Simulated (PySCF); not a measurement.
Geometry:
| atom | x (Å) | y (Å) | z (Å) |
| --- | --- | --- | --- |
| Al1 | 1.334 | -0.339 | -0.338 |
| C2 | 2.741 | 0.953 | 0.135 |
| C3 | 1.666 | -2.056 | -1.238 |
| N4 | 0.141 | -0.613 | 1.211 |
| Al5 | -1.350 | 0.335 | 0.332 |
| C6 | -2.772 | -0.943 | -0.129 |
| C7 | -1.657 | 2.058 | 1.231 |
| N8 | -0.160 | 0.599 | -1.221 |
| H9 | 3.476 | 0.522 | 0.836 |
| H10 | 3.312 | 1.285 | -0.749 |
| H11 | 2.335 | 1.861 | 0.614 |
| H12 | 2.172 | -1.924 | -2.210 |
| H13 | 2.312 | -2.719 | -0.637 |
| H14 | 0.733 | -2.614 | -1.437 |
| H15 | -0.048 | -1.591 | 1.431 |
| H16 | 0.469 | -0.182 | 2.075 |
| H17 | -2.379 | -1.849 | -0.624 |
| H18 | -3.518 | -0.502 | -0.813 |
| H19 | -3.328 | -1.281 | 0.763 |
| H20 | -2.316 | 2.720 | 0.642 |
| H21 | -2.142 | 1.931 | 2.214 |
| H22 | -0.719 | 2.614 | 1.406 |
| H23 | 0.026 | 1.575 | -1.450 |
| H24 | -0.487 | 0.159 | -2.082 |

[PySCF 2.14.0 with density-fitted response routines: PBE0-D3(BJ)/def2-SVP geometry; σ from GIAO-B3LYP/pcSseg-1 (pcSseg-2 on Al); one averaged value for each set of equivalent atoms; in vacuum; non-relativistic; a single conformation]

Chemical shifts δ = σref − σ; TMS for 13C (σ = 179.24 ppm), 1H (σ = 31.38 ppm); 27Al (σ = 571.15 ppm) against [Al(H2O)6]3+; NH3 for 15N (σ = 263.54 ppm), all at this level.

```json
{"atoms": "N4/N8", "nucleus": "15N", "count": "2", "δ (ppm)": "38.2"}
{"atoms": "H15/H16/H23/H24", "nucleus": "1H", "count": "4", "δ (ppm)": "0.44"}
{"atoms": "H9/H10/H11/H12/H13/H14/H17/H18/H19/H20/H21/H22", "nucleus": "1H", "count": "12", "δ (ppm)": "?"}
{"atoms": "Al1/Al5", "nucleus": "27Al", "count": "2", "δ (ppm)": "182.9"}
{"atoms": "C2/C3/C6/C7", "nucleus": "13C", "count": "4", "δ (ppm)": "?"}
```

Question: Complete the table.

Answer: 
- C2/C3/C6/C7: -12.2 ppm, carbon bonded to Al, 3 H
- H9/H10/H11/H12/H13/H14/H17/H18/H19/H20/H21/H22: -0.73 ppm, hydrogen on a carbon bonded to Al

Exchangeable OH/NH protons stand at their gas-phase positions; hydrogen bonding in a real sample shifts them, mostly to higher δ. Shifts are as computed, not scaled to solution data. Of 1309 compounds with measured shifts, 239 miss one by over three times the rms of a fit or turn the order of signals round; such compounds aren't used in these exercises. Experimental scales use liquid or dissolved standards, which lie at an offset from isolated NH3 (liquid NH3: subtract about 20 ppm).

Cost: the B3LYP/pcSseg-1 Al:pcSseg-2 NMR shielding run behind this (24 atoms in its input) took 27 s (wall time) on 2 threads of AMD EPYC 9R45, with a peak memory of 2.1 GiB. The host was shared with other jobs.
